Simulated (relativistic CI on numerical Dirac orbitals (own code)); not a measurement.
## Electric-dipole transitions in Th4+

These numbers are calculated, not measured: Dirac-Coulomb-Breit CI, orbitals from a KLI potential per configuration, a model potential for QED, valence Slater integrals scaled by 0.85, P86 correlation energy added to each configuration (own radial code, finite nucleus).

Configurations in the expansion (outside the closed core [Xe] 4f14 5d10): 6s2 6p6, 6s2 6p5 6d, 6s2 6p5 5f, 6s2 6p5 6f, 6s2 6p5 7s, 6s 6p6 6d, 6s2 6p5 7p, 6s2 6p5 7d, 6s2 6p5 8s, 6s 6p6 6f, 6s2 6p5 8p, 6s 6p6 5f, 6s2 6p5 7f, 6s2 6p5 8d, 6s2 6p5 9s, 6s2 6p5 5g, 6s2 6p5 9p, 6s 6p6 7s, 6s 6p6 7p, 6p6 5f2, 6p5 5f2 6d, 6p5 5f3, 6p5 5f2 6f, 6p5 5f2 7s, 6p5 5f2 7p, 6p6 6d2, 6p5 6d3, 6p5 5f 6d2, 6p5 6d2 6f, 6p5 6d2 7s, 6p5 6d2 7p, 6p6 6f2, 6p5 6d 6f2, 6p5 5f 6f2, 6p5 6f3, 6p5 6f2 7s, 6p5 6f2 7p. Double excitations out of closed p, d and f shells are left out; levels of such configurations are missing from the list, as are those of other unlisted configurations, and high levels can miss mixing partners. These lack a partner that the ground configuration has and come out too high: 6s2 6p5 7d, 6s2 6p5 8s, 6s2 6p5 8p, 6s2 6p5 7f, 6s2 6p5 8d.

```
λ vac (nm)                  Lower                  Upper   A (s⁻¹)  log gf  S velocity/length
    30.743       6s2 6p6 1S_0 [1]  6s2 6p5 7d 1P°_1 [55]  3.16e+10    0.13               0.51
    38.348       6s2 6p6 1S_0 [1]  6s2 6p5 6d 1P°_1 [31]  7.63e+10    0.70               0.62
    41.561  6s2 6p5 6d 3F°_4 [14]   6s 6p6 6d 3D_3 [114]  2.42e+10    0.64               0.82
    42.082  6s2 6p5 6d 3F°_3 [12]   6s 6p6 6d 3D_2 [111]  2.49e+10    0.52               0.80
    42.979    6s2 6p5 5f 3G_5 [5]   6s 6p6 5f 3F°_4 [92]  2.36e+10    0.77               0.65
    43.329    6s2 6p5 5f 3G_4 [4]   6s 6p6 5f 3F°_3 [91]  1.72e+10    0.53               0.66
    48.273       6s2 6p6 1S_0 [1]  6s2 6p5 7s 1P°_1 [19]  2.80e+10    0.47               0.67
    67.802  6s2 6p5 6d 3F°_3 [12]   6s2 6p5 6f 3G_4 [44]  8.31e+09    0.71               0.85
    68.169  6s2 6p5 6d 3F°_4 [14]   6s2 6p5 6f 3G_5 [46]  9.84e+09    0.88               0.83
    69.281  6s2 6p5 6d 1D°_2 [15]   6s2 6p5 6f 1F_3 [53]  6.95e+09    0.54               0.81
    69.544  6s2 6p5 6d 3F°_3 [28]  6s2 6p5 6f 3G_4 [108]  9.57e+09    0.80               0.81
    72.090  6s2 6p5 6d 3D°_3 [16]   6s2 6p5 6f 3F_4 [54]  7.55e+09    0.72               0.80
    141.60   6s2 6p5 7p 3D_2 [26]  6s2 6p5 7d 3F°_3 [39]  2.41e+09    0.70               0.89
    171.64   6s2 6p5 7p 3D_3 [29]  6s2 6p5 7d 3F°_4 [41]  2.08e+09    0.92               0.87
    175.33  6s2 6p5 7s 3P°_2 [18]   6s2 6p5 7p 3D_3 [29]  1.15e+09    0.57               1.03
    219.42   6s2 6p5 6f 3G_4 [44]  6s2 6p5 5g 1H°_5 [68]  1.65e+09    1.12               0.85
    221.81   6s2 6p5 6f 3G_5 [46]  6s2 6p5 5g 3H°_6 [66]  1.64e+09    1.20               0.85
    223.12   6s2 6p5 6f 1F_3 [53]  6s2 6p5 5g 1G°_4 [71]  1.44e+09    0.99               0.84
    225.91   6s2 6p5 6f 3F_4 [54]  6s2 6p5 5g 3G°_5 [70]  1.49e+09    1.10               0.83
    226.08   6s2 6p5 6f 3D_3 [48]  6s2 6p5 5g 3F°_4 [67]  1.19e+09    0.91               0.83
```

Terms are leading LS components. Brackets give the number of a level in order of energy, since labels repeat. The list gives strong lines, with weight on those to low levels, among the lowest 137 of 6004 levels, so that lines to higher ones, which can be the strongest, are missing. Levels whose partners in the same complex of configurations lie outside the list can be far off, and so can their lines. Rates are taken at the computed energies, electric ones in the length gauge. A velocity-to-length ratio far from 1 marks an uncertain rate.

At this charge configurations can still be misplaced by up to about 7 % of their energy. Levels and lines within the n = 5 or 6 shells can be off by up to 10 % or somewhat more, and those that change n by about 2 %, since core polarisation is missing. Levels that differ in their count of f electrons can be misplaced by several ten thousand cm⁻¹, since the correlation energy of f electrons is missing or only estimated; rates across such gaps can be off by orders of magnitude.

LS names give the leading component of a level, which can be under half, so a name can repeat, a term be missing and a line seem to break the LS rules.

The calculation behind this took 10 s (wall time) on one thread of AMD EPYC 7R43 (Zen 3). The host was shared with other jobs, which can slow a run.
